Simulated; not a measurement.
Stepwise reaction of `C[O][GeH]([F])[O]C` with water, as a gas-phase model of exchange steps in deposition or etching. ΔE in kJ/mol.

Calculated with an electronic-structure code (gas phase, PBE0-D4/def2-TZVP geometries, no zero-point term in ΔE). CBS: MP2 limit from def2 TZ/QZ plus the TZ coupled-cluster correction, frozen cores. This one scheme is used for every species. DFT in def2-TZVPP. B3LYP here is the variant with VWN-RPA as its local correlation; programs differ in this. For Ge outer-core shells are correlated without core-valence functions, which leaves a few kJ/mol of doubt a bond. Scalar relativity is left out up to krypton. Each species was taken in one conformer, which may not be the lowest.

```csv
step,reaction,PBE-D4,B3LYP-D4,ωB97M-V,CCSD(T)/CBS
1,`C[O][GeH]([F])[O]C` + H₂O → `C[O][GeH]([OH])[F]` + CH₃OH,-2.5,-0.5,-2.1,2.2
2,`C[O][GeH]([OH])[F]` + H₂O → `[OH][GeH]([OH])[F]` + CH₃OH,-0.6,1.1,-0.2,3.7
```

Question: By hand: ΔE of the 2 steps together at CCSD(T)/CBS.

Answer: (2.2) + (3.7) = 5.9 kJ/mol, or 3.0 kJ/mol a step.

In ΔE the steps differ by no more than 1.5 kJ/mol. PBE-D4 differs from CCSD(T)/CBS by -4.7 to -4.3 kJ/mol a step. Isolated molecules leave out the surface, adducts and barriers. Largest T1 diagnostic: 0.012.

Wall times of runs on species here (3 to 13 atoms): PBE-D4/def2-TZVPP single point (5 runs), 0.25 to 3.1 s each on 2 threads, plus one NVIDIA H100 GPU for one of the runs; PBE0-D4/def2-TZVP vibrational analysis (3 runs), 0.8 to 80 s each on 2 threads. The processor was AMD EPYC 7R13 (where recorded). Some hosts and some GPUs were shared, so the times are rough. The program was a development build.
